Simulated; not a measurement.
Reaction (ligand exchange at the Si–C bond): `[SiH3][CH2][SbH2]` + `C=CCN` → `C=CCN[SiH3]` + `[CH3][SbH2]`

Isolated molecules relaxed with PBE0-D4/def2-TZVP; ΔE leaves out vibrations. CBS: MP2 limit from def2 TZ/QZ plus the TZ coupled-cluster correction, frozen cores. DFT in def2-TZVPP. def2 core potentials past Kr. For Sb outer-core shells are correlated without core-valence functions, which leaves a few kJ/mol of doubt a bond. Each species was taken in one conformer, which may not be the lowest.

`[SiH3][CH2][SbH2]`:

```xyz
10

Si    0.534    0.013    1.142
C     0.278    0.762   -0.547
Sb   -1.078   -0.351   -1.823
H     1.474    0.826    1.967
H     1.097   -1.357    1.010
H    -0.764   -0.070    1.863
H     1.223    0.836   -1.091
H    -0.131    1.773   -0.471
H    -2.254   -0.563   -0.598
H    -0.380   -1.869   -1.452
```

`C=CCN`:

Z-matrix (Å, degrees):
```
C
C 1 1.493
N 1 1.460 2 110.9
H 1 1.104 2 108.2 3 -124.6
H 1 1.094 2 109.2 3 119.5
C 2 1.324 1 125.0 3 -124.3
H 2 1.090 1 115.8 3 56.6
H 3 1.013 1 110.2 2 -176.0
H 3 1.013 1 110.1 2 -58.7
H 6 1.084 2 121.7 1 -178.7
H 6 1.086 2 121.3 1 1.3
```

`C=CCN[SiH3]`:

```xyz
14

C    -1.677   -1.749   -0.921
C    -1.178   -0.678   -0.320
C     0.022    0.076   -0.802
N     1.092    0.130    0.176
Si    1.337    1.445    1.253
H    -1.237   -2.137   -1.835
H    -2.542   -2.272   -0.531
H    -1.629   -0.312    0.600
H    -0.265    1.107   -1.043
H     0.380   -0.369   -1.738
H     1.413   -0.783    0.459
H     1.429    2.698    0.456
H     0.253    1.659    2.260
H     2.602    1.187    1.987
```

`[CH3][SbH2]`:

```xyz
7

C     0.828    0.043   -0.274
Sb   -1.103   -0.847    0.117
H     1.589   -0.527    0.258
H     1.028   -0.014   -1.344
H     0.852    1.081    0.050
H    -1.981    0.480   -0.511
H    -1.213   -0.216    1.703
```

CCSD(T)/CBS gives -10.6 kcal/mol.

Problem. Another level gave -11.5 kcal/mol. Which?
A. B97M-V/def2-TZVPP
B. HF/def2-TZVPP
C. CAM-B3LYP-D4/def2-TZVPP
D. RPA@PBE/def2-TZVPP

Solution. A. B97M-V -11.5, RPA@PBE/def2-TZVPP -10.5, CAM-B3LYP-D4 -12.7, HF/def2-TZVPP -13.9 kcal/mol.

Largest T1 diagnostic among the species: 0.013.

In def2-TZVPP, CCSD(T) changes the Hartree–Fock value by +3.1 kcal/mol (the triples alone add +0.4 kcal/mol) and MP2 changes it by +2.9 kcal/mol. Leaving LDA and LC-ωPBE aside and taking each functional with its dispersion term where it has one, the values, not all of them listed here, spread over 2.6 kcal/mol, from CAM-B3LYP-D4 to PBE-D4. From BLYP to BHLYP (50 % exact exchange), in def2-TZVPP and without D4, ΔE moves by −0.7 kcal/mol.

CCSD(T)/CBS has its own doubt, a few kJ/mol and more with outer-core shells, so smaller differences from it don't rank the levels.

Wall times of runs on species here (7 to 14 atoms): PBE-D4/def2-TZVPP single point (4 runs), 1.3 to 3.8 s each; PBE0-D4/def2-TZVPP single point (4 runs), 1.9 to 4.5 s each; LC-wPBE/def2-TZVPP single point (2 runs), 3.5 to 3.9 s each; B97M-V/def2-TZVPP single point (4 runs), 3.4 to 14 s each; PBE0-D4/def2-TZVP relaxation (4 runs), 7 to 67 s each; PBE0-D4/def2-TZVP vibrational analysis (4 runs), 37 s to 4.2 min each. They ran on 2 to 4 threads of Arm Neoverse V1 (where recorded). Some hosts were shared with other jobs. The program was a development build.
